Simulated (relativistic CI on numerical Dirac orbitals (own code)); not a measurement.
## Sensitivity of the levels of Fl15+ to α and to the nuclear radius

Computed by Dirac-Coulomb-Breit CI, KLI orbitals optimised for each configuration, derivatives by finite differences, unscaled Slater integrals, QED left out (own radial code, finite nucleus).

Configurations in the expansion (outside the closed core [Xe] 4f14 5d10): 5f¹³6s²6p⁶, 5f¹⁴6s²6p⁵, 5f¹³6s²6p⁵6d, 5f¹⁴6s6p⁶, 5f¹⁴6s²6p⁴6d, 5f¹³6s²6p⁵6f, 5f¹³6s6p⁶6d, 5f¹⁴6s6p⁵6d. Levels of other configurations are missing.

With x = (α/α₀)² − 1 an excitation energy changes as ω = ω₀ + qx; K = 2q/ω₀ is the relative enhancement. Terms are leading LS components, so labels can repeat. The field-shift factor is F = δν/δ⟨r²⟩ for the transition from the lowest level.

Lowest level 5f¹⁴6s²6p⁵ ²P°3/2.

```tsv
Level	ω₀ (cm⁻¹)	q (cm⁻¹)	F (GHz/fm²)
5f¹³6s²6p⁶ ²F°7/2	377526	-286900	305
5f¹³6s²6p⁶ ²F°5/2	437102	-237200	347
5f¹⁴6s²6p⁴6d ⁴D3/2	460039	21430	225
5f¹⁴6s²6p⁴6d ⁴D5/2	467698	25710	228
5f¹⁴6s²6p⁴6d ⁴P1/2	470041	26790	196
5f¹⁴6s²6p⁴6d ²F7/2	476453	22200	229
5f¹⁴6s²6p⁴6d ²D3/2	505424	25690	231
5f¹⁴6s²6p⁵ ²P°1/2	510322	995300	-2340
5f¹⁴6s²6p⁴6d ²F7/2	521534	72100	291
5f¹⁴6s²6p⁴6d ⁴F9/2	524281	71240	297
5f¹⁴6s²6p⁴6d ²P1/2	539158	87920	120
5f¹⁴6s²6p⁴6d ²D5/2	568688	72930	299
5f¹⁴6s²6p⁴6d ²P3/2	585894	73860	277
```

At this charge transitions that keep the count of f electrons are usually good to a few per cent. Levels and lines within the n = 5 or 6 shells can be off by up to 10 % or somewhat more, and those that change n by about 2 %, since core polarisation is missing. Levels that differ in their count of f electrons can be misplaced by several ten thousand cm⁻¹, since the correlation energy of f electrons is missing or only estimated; rates across such gaps can be off by orders of magnitude.

Which transition from the lowest level has the largest |K|?

5f¹⁴6s²6p⁵ ²P°1/2 at 510322 cm⁻¹, K = 3.9.
